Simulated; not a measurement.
Consider the ligand exchange at a B–C bond: `BCSBO` + `CCNC` → `BN(C)CC` + `CSBO`.

Computed with an electronic-structure code on PBE0-D4/def2-TZVP structures; ΔE is electronic, products minus reactants. CCSD(T)/CBS adds triple-zeta CCSD(T) − MP2 to the extrapolated MP2 energy (def2 sets, frozen cores). DFT in def2-TZVPP. Each species was taken in one conformer, which may not be the lowest. Close contacts that the SMILES don't draw, and that count in the energies: S···B 2.14 Å in `BCSBO`.

CCSD(T)/CBS gives -125.4 kJ/mol.

(1) Another level gave -117.7 kJ/mol. Which?
A. ωB97X-V/def2-TZVPP
B. CCSD/def2-TZVPP
C. PBE0-D4/def2-TZVPP
D. HF/def2-TZVPP

Largest T1 diagnostic among the species: 0.014.

## Answers

(1) C. PBE0-D4 -117.7, CCSD/def2-TZVPP -130.3, ωB97X-V -126.2, HF/def2-TZVPP -144.9 kJ/mol.

In def2-TZVPP, CCSD(T) changes the Hartree–Fock value by +18.4 kJ/mol (the triples alone add +3.7 kJ/mol) and MP2 changes it by +22.1 kJ/mol.

CCSD(T)/CBS has its own doubt, a few kJ/mol and more with outer-core shells, so smaller differences from it don't rank the levels.

Wall times of runs on species here (9 to 15 atoms): PBE0-D4/def2-TZVPP single point (4 runs), 2.1 to 10 s each; PBE0-D4/def2-TZVP vibrational analysis (3 runs), 1.7 to 17 min each. They ran on 2 to 4 threads of Arm Neoverse V2 or Intel Xeon at 2.5 GHz (where recorded). Some hosts were shared with other jobs. The program was a development build.
